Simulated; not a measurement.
Question: Calculated with a radial shooting solver on a logarithmic mesh with Libxc functionals: Dirac Kohn-Sham, PBE, spin-unpolarised, spherical densities, finite nucleus; open shells fill j = l - 1/2 first; Fermi nuclear charge, rms radius of each element as measured or else 0.836 A^(1/3) + 0.57 fm. Each species is in its NIST ground configuration. Rank Po2+, Tl2+, Rn2+, Bi2+, Th2+, Fr2+, At2+, Ra2+, Ac2+, Pb2+, U2+, Pa2+ by mean radius of the outermost orbital (bohr), largest first.

Answer: Ac2+ 3.71, Th2+ 2.82, Pa2+ 2.76, Bi2+ 2.44, At2+ 2.44, Rn2+ 2.33, Po2+ 2.32, Tl2+ 2.28, Fr2+ 2.22, Pb2+ 2.18, Ra2+ 2.13, U2+ 1.91.

Cost: 24 timed runs behind this took 0.08 to 0.11 s of wall time each (median 0.09 s), on one thread (processor not recorded).
